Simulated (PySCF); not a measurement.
Computed data (PySCF 2.14): NMR shieldings at PBE0/pcSseg-1/GIAO, GFN2-xTB structure. No solvent, equivalent nuclei averaged, relativity neglected, single conformer.

δ = σ(ref) − σ, references computed at the same level: ¹H (31.72 ppm), ¹³C (186.93 ppm) against TMS. Shifts are as computed. Against solution values, carbons near 30 ppm lie about +3 ppm off and those near 130 ppm about +5 ppm. Of 1211 compounds with measured shifts, 218 miss one by over three times the rms of a fit or turn the order of signals round; such compounds aren't used in these exercises. OH and NH positions are gas-phase values without hydrogen bonding to other molecules.

**Question.** Order these molecules by the shift of their most deshielded carbon, lowest δ first.
A. O=C1CC=C1C(F)=C(F)F
B. Fc1cccc2[nH]ncc12
C. c1ccc2cnncc2c1
D. FC(F)(F)C1C=CPC=C1
E. CC(=O)c1cc(C)cpc1F

**Answer.** D (136.6 ppm, CF3 carbon), C (154.4 ppm, aromatic CH next to a ring nitrogen), B (166.1 ppm, aromatic carbon bearing fluorine), A (184.1 ppm, ketone carbonyl carbon), E (208.9 ppm, aromatic carbon bearing fluorine).

**Question.** Order these molecules by the shift of their most deshielded carbon-bound hydrogen, lowest δ first.
A. c1ccc2cnncc2c1
B. CC(=O)c1cc(C)cpc1F
C. Fc1cccc2[nH]ncc12
D. FC(F)(F)C1C=CPC=C1

**Answer.** D (6.75 ppm, hydrogen on an alkene CH), C (8.22 ppm, hydrogen on an aromatic CH next to a ring nitrogen), B (8.96 ppm, hydrogen on an aromatic CH), A (9.91 ppm, hydrogen on an aromatic CH next to a ring nitrogen).

**Question.** How many ¹³C and ¹H signals does each give (equivalence by symmetry and fast rotation, but not about amide C–N or C=N bonds)? `CC(=O)c1cc(C)cpc1F`, `Fc1cccc2[nH]ncc12`, `O=C1CC=C1C(F)=C(F)F`, `FC(F)(F)C1C=CPC=C1`, `c1ccc2cnncc2c1`

**Answer.** CC(=O)c1cc(C)cpc1F: 8 C, 4 H; Fc1cccc2[nH]ncc12: 7 C, 5 H; O=C1CC=C1C(F)=C(F)F: 6 C, 2 H; FC(F)(F)C1C=CPC=C1: 4 C, 4 H; c1ccc2cnncc2c1: 4 C, 3 H.

Timing: 5 timed runs behind this (PBE0/pcSseg-1 NMR shielding; inputs of 13 to 19 atoms) took 25 s to 2.3 min of wall time each (median 33 s), on one thread of Arm Neoverse V1 or Arm Neoverse V2 (where recorded). Some hosts were shared with other jobs, which can slow a run.
